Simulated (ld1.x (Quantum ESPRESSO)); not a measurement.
thallium (Tl): PAW pseudisation with PBEsol, scalar-relativistic reference atom.

thallium (Tl), PAW, made with ld1.x (Quantum ESPRESSO) 7.5 (PBEsol, scalar-relativistic). Core [Xe] 4f14, reference 5d10 6s2 6p0 (charge +1). Waves: 6s (bound): rcut 1.90, rcutus 2.25 bohr; 6s channel at -0.35 Ry: rcut 1.90, rcutus 2.25 bohr; 6p (bound, empty): rcut 2.45, rcutus 2.90 bohr; 6p channel at 4.45 Ry: rcut 2.45, rcutus 2.90 bohr; 5d (bound): rcut 1.85, rcutus 2.10 bohr; 5d channel at -0.9 Ry: rcut 1.85, rcutus 2.10 bohr; 5f channel at 0.3 Ry: rc 2.25 bohr. Local part: the f channel. Core correction: a·sin(br)/r model core inside 1.85 bohr. Augmentation charge: PSQ, inside the norm-conserving radii.

All-electron outer shells of the reference configuration (PBEsol, scalar-relativistic, ld1.x):

| shell | level (eV) | outermost node (bohr) | outermost maximum (bohr) |
| --- | --- | --- | --- |
| 4f | -121.39 | – | 0.36 |
| 5p | -83.41 | 0.50 | 0.90 |
| 5d | -22.78 | 0.53 | 1.11 |
| 6s | -16.38 | 1.04 | 2.05 |
| 6p | -8.16 | 1.22 | 2.70 |

What the tests gave:

```
Cutoffs needed                            : 30 Ry and 45 Ry (the cutoffs (Ry, on a coarse ladder) from which the occupation-weighted sum of valence levels, in a spherical-Bessel basis at the reference potential, stays within 10 and 1 mRy of its value at 400 Ry)
Ghost test                                : ghost state, extra bound levels that the all-electron valence spectrum of the same l lacks: s at -15.3 eV; a true bound ghost makes a file unfit for plane-wave use (spherical-Bessel basis up to 400 Ry, 20 bohr box)
Configuration tests                       : test run stopped at test 2 of 7 (negative rho)
Lowest eigenvalue of the overlap operator : 0.17 (p channel)
Density cutoff estimated by the generator : 139 Ry
```

Generation and tests took about 4.8 s on one core of a shared server CPU.
